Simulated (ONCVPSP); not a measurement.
Tc (Z = 43): ONCV pseudisation with LDA (Perdew-Zunger), scalar-relativistic reference atom.

- Element: Tc (Z = 43)
- Generator: ONCVPSP 4.0.1
- Type: optimised norm-conserving Vanderbilt (ONCV)
- Functional: LDA (Perdew-Zunger)
- Relativity: scalar-relativistic
- Frozen core: [Kr]
- Valence charge: 7
- Reference configuration: 4d5 5s2
- Partial waves: 5s: rc 2.20 bohr, ncon 4, nbas 9, qcut 3.2 1/bohr, 3 projectors, debl 1.5 Ha; p scattering state at 0.06 Ha: rc 1.80 bohr, ncon 3, nbas 8, qcut 4.5 1/bohr, 2 projectors, debl 1.8 Ha; 4d: rc 1.40 bohr, ncon 4, nbas 7, qcut 6.4 1/bohr, 2 projectors, debl 0.7 Ha
- Local potential: polynomial inside 1.05 bohr (lpopt 3, dvloc0 0 Ha)
- Core correction: Teter function fitted to the true core (icmod 2), fcfact 0.4

(1) Does this generation succeed?

Answers

(1) No. ONCVPSP 4.0.1 stopped with "ERROR pspot: first pseudo wave function has node, program will stop": the optimised pseudo-wave of the first projector has a node, so the radial equation cannot be inverted for a potential. It happened in the p channel.

Run time: the ONCVPSP run behind this lasted 1.1 s of wall time on one thread (processor not recorded).
